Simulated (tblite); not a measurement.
Input of a run (GFN2-xTB geometry optimisation, gas phase (tblite 0.8.0)), started from a force field or distance geometry:
```
{"job": {"kind": "relax", "xc": "GFN2-xTB", "basis": "xTB"}, "charge": 0, "multiplicity": 1}
O      2.627200    -0.124800     1.513600
C      1.664500    -0.127800     0.746100
O      0.570200    -0.925500     0.881200
C     -0.376500    -0.615000    -0.190300
C     -1.717000    -0.135800     0.389700
F     -2.575800     0.176000    -0.624300
F     -1.566800     0.973400     1.143200
F     -2.304600    -1.080900     1.139000
C      0.340000     0.382800    -1.011800
C      1.497800     0.665100    -0.450600
F      2.424400     1.525700    -0.889600
H     -0.536500    -1.545000    -0.754800
H     -0.051300     0.832300    -1.909100
```

Output (eV, eV/Å):
```
step      E/eV     max force
  0   -1054.78395    3.988
  1   -1054.80889    5.485
  2   -1054.96432    0.746
  3   -1054.97806    0.479
  4   -1054.99470    0.442
  5   -1055.00149    0.256
  6   -1055.00615    0.154
  7   -1055.00908    0.176
  8   -1055.01086    0.147
  9   -1055.01148    0.059
 10   -1055.01187    0.051
 11   -1055.01219    0.065
 12   -1055.01244    0.062
 13   -1055.01264    0.040
 14   -1055.01283    0.048
 15   -1055.01301    0.046
 16   -1055.01315    0.040
 17   -1055.01329    0.043
 18   -1055.01348    0.062
 19   -1055.01378    0.095
 20   -1055.01416    0.095
 21   -1055.01448    0.052
 22   -1055.01466    0.032
 23   -1055.01477    0.035
 24   -1055.01488    0.044
 25   -1055.01499    0.032
 26   -1055.01507    0.026
 27   -1055.01515    0.025
 28   -1055.01521    0.028
 29   -1055.01525    0.020
 30   -1055.01528    0.016
 31   -1055.01531    0.015
 32   -1055.01534    0.023
 33   -1055.01538    0.022
 34   -1055.01541    0.017
 35   -1055.01544    0.014
 36   -1055.01545    0.016
 37   -1055.01547    0.017
 38   -1055.01548    0.011
 39   -1055.01550    0.010
 40   -1055.01551    0.011
 41   -1055.01552    0.009
```

Problem. Summarise the run.

Solution. The energy falls by 0.232 eV over 41 L-BFGS steps, the largest force on an atom goes from 3.99 to 0.009 eV/Å, and the atoms move by 0.060 Å rms after alignment. Among the bonds, O3–C4 and C2–C10 change most and about equally (-0.055 to +0.054 Å). Bonds longer at the end by more than 0.005 Å: 4 of 13; shorter: 6. Among the angles that change most is C5–C4–C9, from 115.0° to 110.9°. The energy never rose by more than 1e-5 eV on the way. The first step brought 11 % of the lowering.

Problem. What are the final bond lengths?

Solution. O1=C2 1.187 Å, C2–O3 1.364 Å, O3–C4 1.408 Å, C4–C5 1.545 Å, C5–F6 1.339 Å, C5–F7 1.332 Å, C5–F8 1.329 Å, C4–C9 1.498 Å, C9=C10 1.331 Å, C10–F11 1.318 Å, C2–C10 1.499 Å, C4–H12 1.099 Å, C9–H13 1.073 Å. Numbering counts from 1 in the input's order; the species is `FC([C@H]1C=C(F)C(O1)=O)(F)F`.

The run took 0.24 s on Arm Neoverse V1, one thread (shared host).

Its GFN2-xTB frequencies are all real (lowest 45 cm⁻¹).

Conformer computed: `[O:1]=[C:2]1[O:3][C@@H:4]([C:5]([F:6])([F:7])[F:8])[CH:9]=[C:10]1[F:11]`: O3–C4–C5–F6 177°.
